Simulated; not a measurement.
Geometry optimisation, RKS B3LYP/def2-SVP.

Input file:

```yaml
crystal:
  periodic: [false, false, false]
  atoms:
    - { symbol: S, position_ang: [-1.6424, 0.6379, -1.0723] }
    - { symbol: C, position_ang: [-0.0979, 0.5281, -0.2344] }
    - { symbol: S, position_ang: [1.2045, 0.3856, -1.4748] }
    - { symbol: Ge, position_ang: [-0.0446, -1.0436, 0.8905] }
    - { symbol: H, position_ang: [-1.3566, 1.9252, -1.6592] }
    - { symbol: H, position_ang: [0.70913, 0.64369, -2.7367] }
    - { symbol: H, position_ang: [2.2752, 0.4571, -0.4796] }
    - { symbol: H, position_ang: [-0.3166, -2.2912, 0.0077] }
    - { symbol: H, position_ang: [-1.2562, -0.9106, 1.977] }
    - { symbol: H, position_ang: [1.2423, -1.1835, 1.6517] }
basis:
  gaussian: { orbitals: def2-SVP }
hamiltonian:
  xc: b3lyp
relax:
  f_tol: 0.02
  max_steps: 50
output:
  orbitals: {}
```

Launched with:

```bash
$ dft run input.yaml --threads 2 --pin off --max-ram 3072MiB --backend cpu --events-out ev --progress --plain --runs-dir out
```

Question: Where does it end, and by what steps?

Answer: The forces met the threshold. After 17 steps the energy has fallen by 3.038 eV; H6 moved furthest, 1.67 Å.

```csv
step,energy less start (eV),largest force component (eV/Å),accepted
0,0.0000,1.991,yes
1,-0.8140,1.678,yes
2,-1.4342,1.819,yes
3,-1.8670,1.339,yes
4,-2.2740,1.186,yes
5,-2.5812,0.797,yes
6,-2.7414,0.501,yes
7,-2.8670,0.411,yes
8,-2.9575,0.373,yes
9,-3.0037,0.420,yes
10,-3.0204,0.180,yes
11,-3.0207,0.343,yes
12,-3.0334,0.140,yes
13,-3.0336,0.111,yes
14,-3.0336,0.154,no
15,-3.0371,0.054,yes
16,-3.0373,0.030,yes
17,-3.0379,0.009,yes
```

```xyz
10
Properties=species:S:1:pos:R:3
S -1.731 0.981 -1.311
C -0.229 0.248 -0.739
S 1.139 0.684 -1.628
Ge -0.191 -1.060 0.678
H -1.828 2.080 -0.502
H 1.818 -0.435 -2.110
H 2.211 0.935 -0.779
H -0.531 -2.497 0.200
H -1.187 -0.678 1.793
H 1.247 -1.109 1.268
```

Whether the end is a true minimum wasn't checked by a vibrational analysis.

Run time: 51 s on 2 threads of Intel(R) Xeon(R) Platinum 8488C (Sapphire Rapids), with other jobs on the host, peak memory 0.3 GiB.
